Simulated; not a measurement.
Isolated molecules relaxed with PBE0-D4/def2-TZVP; ΔE leaves out vibrations. CCSD(T)/CBS is the MP2 limit (def2-TZVPP, def2-QZVPP) plus CCSD(T) − MP2 in def2-TZVPP, frozen cores. DFT in def2-TZVPP. For As, Ge outer-core shells are correlated without core-valence functions, which leaves a few kJ/mol of doubt a bond. Scalar relativity is left out up to krypton. One conformer a species, not always the lowest.

Consider the cleavage of the B–Ge bond: `[BH2][GeH2][SiH3]` + `[SiH3]C[AsH2]` → `B[AsH]C[SiH3]` + `[SiH3][GeH3]`.

```tsv
species	PBE0-D4 energy (Eh)
`[BH2][GeH2][SiH3]`	-2395.10308
`[SiH3]C[AsH2]`	-2567.25310
`B[AsH]C[SiH3]`	-2592.65743
`[SiH3][GeH3]`	-2369.71055
```

Problem. Work out ΔE.

Solution. ΔE = (-2592.65743) + (-2369.71055) − (-2395.10308) − (-2567.25310) = -0.01180 Eh = -7.4 kcal/mol. CCSD(T)/CBS gives -7.1 kcal/mol.

Largest T1 diagnostic among the species: 0.014.

In def2-TZVPP, CCSD(T) changes the Hartree–Fock value by −1.1 kcal/mol (the triples alone add −0.5 kcal/mol) and MP2 changes it by −1.9 kcal/mol.

Wall-clock times of runs on species here: PBE0-D4/def2-TZVP vibrational analysis (3 runs), 26 s to 3.5 min each. They ran on 2 threads of Arm Neoverse V1 or Intel Xeon Platinum 8259CL (where recorded). Some shared hosts; development build.
